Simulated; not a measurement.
**Correcting a cheap level on B-containing molecules**

The atomisation energy (no zero-point term) in kJ/mol of 7 B-containing molecules: x at PBE-D4/def2-TZVPP, y at CCSD(T)/CBS estimate. Shapes, held fixed at every level: PBE0-D4/def2-TZVP. Flexible molecules stand in one conformer, not always the lowest. Programs: an electronic-structure code.

| molecule | x (kJ/mol) | y (kJ/mol) |
| --- | --- | --- |
| C2H6BN (SMILES [BH3-][N+]#CC) | 3964 | 3833 |
| BH(CH3)2(SH2) | 4594 | ? |
| BH(CH3)2(OH2) | 4807 | 4749 |
| C2H10BN (SMILES [BH3-][NH+](C)C) | 5054 | 4984 |
| C3H9BO (SMILES [BH3-][O+]=C(C)C) | 5476 | 5350 |
| B(CH3)3(SH2) | 5881 | 5796 |
| C4H12B2Cl2 (SMILES C[B-]1(C)[Cl+][B-](C)(C)[Cl+]1) | 7793 | 7631 |

Question: Fit y = c + s·x to the known rows and predict y for BH(CH3)2(SH2).

Answer: 
1. Means of the 6 rows: x = 5495.83, y = 5390.5.
2. Σ(Δx)² = 8441943, Σ(Δx·Δy) = 8311112, so the slope is 8311112/8441943 = 0.9845.
3. Intercept: 5390.5 − (0.9845) × 5495.83 = -20.1. The largest residual of the fit is 49.
4. BH(CH3)2(SH2): -20.1 + 0.9845 × 4594 = 4503 kJ/mol.

CCSD(T)/CBS estimate gives 4529 kJ/mol, so the prediction is off by -26 kJ/mol, within the largest residual. Uncorrected, PBE-D4/def2-TZVPP misses BH(CH3)2(SH2) by +65 kJ/mol, and the other rows by 105 on average. The line overshoots: the miss goes from +65 to -26. Left out in turn, the other rows are missed by 55 kJ/mol on average. The CBS estimate extrapolates MP2 from def2-TZVPP and def2-QZVPP and adds CCSD(T) − MP2 in the triple-zeta set, cores frozen.

Timing: 21 timed runs behind this (inputs of 10 to 20 atoms) took 2.3 s to 22 min of wall time each (median 21 s), on 2 to 4 threads of various Arm Neoverse and Intel Xeon processors (where recorded), plus one NVIDIA H100 GPU for 7 of the runs. Some hosts and some GPUs were shared with other jobs. The program was a development build.
